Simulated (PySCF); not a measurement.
Computed vibrations of No(NC)2

No(NC)2 (singlet). PySCF 2.14.0, RKS PBE0, No Stuttgart RSC 1997 with ECP60, N def2-SVP, C def2-SVP; non-relativistic Hamiltonian with scalar-relativistic core potentials where named; density fitting; no spin-orbit coupling. Central differences of gradients.

```xyz
5

No    0.0000    0.0000    0.0000
N     0.0000    0.0000    2.3044
C     0.0000    0.0000    3.4858
N     0.0000    0.0000   -2.3044
C     0.0000    0.0000   -3.4858
```

Run from Python with OMP_NUM_THREADS=4. Where DIIS fails, smearing, a level shift and second-order steps follow.
It took 44 s on 4 threads of Intel(R) Xeon(R) Platinum 8488C (Sapphire Rapids) (shared host).

Problem. What are the harmonic wavenumbers and infrared intensities?

Solution. Modes are labelled in D∞h; negative numbers are unstable modes, those under 60 cm⁻¹ near the noise; a finer grid moves soft modes by up to 10 cm⁻¹.
```csv
cm⁻¹,km/mol,symmetry
-108,–,πu
-108,–,πu
49,12.0,πu
49,12.0,πu
84,0.0,πg
84,0.0,πg
320,192.3,σu+
349,0.0,σg+
2167,568.0,σu+
2177,0.0,σg+
```

Problem. Is this a minimum?

Solution. No: 2 unstable; the lowest moves the atoms so:
```
No   0.09 -0.01  0.00
N   -0.69  0.04  0.00
C   -0.12  0.01  0.00
N   -0.69  0.04  0.00
C   -0.12  0.01  0.00
```
